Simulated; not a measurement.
`FC(S)[TeH]` + dimethylamine → `CNC[TeH]` + `FCS`  (formal exchange of groups at a Te–C bond)

Computed with an electronic-structure code on PBE0-D4/def2-TZVP structures; ΔE is electronic, products minus reactants. CBS: MP2 limit from def2 TZ/QZ plus the TZ coupled-cluster correction, frozen cores. def2 core potentials past Kr. For Te outer-core shells are correlated without core-valence functions, which leaves a few kJ/mol of doubt a bond. One conformer a species, not always the lowest.

`FC(S)[TeH]`:

Cartesian coordinates in Å:
```
F 1.770 0.246 0.161
C 0.398 0.190 0.110
S -0.211 -0.214 -1.513
Te -0.189 -1.368 1.505
H 0.013 1.147 0.457
H 0.015 0.995 -2.069
H -1.796 -0.996 1.349
```

`CNC`:

```xyz
10

C     0.870    0.680   -0.492
N     0.106   -0.545   -0.442
C    -0.785   -0.604    0.693
H     1.483    0.701   -1.395
H     1.545    0.723    0.368
H     0.252    1.595   -0.471
H    -0.421   -0.656   -1.298
H    -0.198   -0.629    1.616
H    -1.378   -1.519    0.655
H    -1.475    0.254    0.766
```

`CNC[TeH]`:

```xyz
11

C    -1.385   -0.362   -0.811
N    -0.260    0.494   -0.494
C     0.741   -0.167    0.295
Te    2.422    1.163    0.552
H    -2.126    0.206   -1.377
H    -1.880   -0.795    0.073
H    -1.047   -1.188   -1.441
H    -0.566    1.340   -0.032
H     1.096   -1.049   -0.238
H     0.427   -0.474    1.303
H     2.577    0.833    2.169
```

`FCS`:

Cartesian coordinates in Å:
```
F -0.624 -1.385 -0.170
C -0.442 -0.023 -0.171
S 1.276 0.455 -0.313
H -0.881 0.379 0.743
H -0.948 0.394 -1.045
H 1.618 0.181 0.956
```

```
     species  CCSD(T)/CBS(def2) energy (Eh)
`FC(S)[TeH]`                     -805.11844
       `CNC`                     -135.00321
  `CNC[TeH]`                     -402.71893
       `FCS`                     -537.40796
```

Q: Work out ΔE.

A: ΔE = (-402.71893) + (-537.40796) − (-805.11844) − (-135.00321) = -0.00524 Eh = -3.3 kcal/mol.

Largest T1 diagnostic among the species: 0.012.

From PBE to PBE0 (25 % exact exchange), in def2-TZVPP and without D4, ΔE moves by −0.7 kcal/mol. In def2-TZVPP, CCSD(T) changes the Hartree–Fock value by +1.4 kcal/mol (the triples alone add +0.3 kcal/mol) and MP2 changes it by +1.5 kcal/mol.

Wall times of runs on species here (6 to 11 atoms): PBE0-D4/def2-TZVPP single point (4 runs), 1.4 to 3.9 s each; PBE0-D4/def2-TZVP relaxation (4 runs), 12 to 54 s each; CCSD(T)/def2-TZVPP single point (4 runs), 14 s to 3.4 min each; PBE0-D4/def2-TZVP vibrational analysis (4 runs), 38 s to 2.5 min each. They ran on 2 to 4 threads of Arm Neoverse V1 (where recorded). Some hosts were shared with other jobs. The program was a development build.
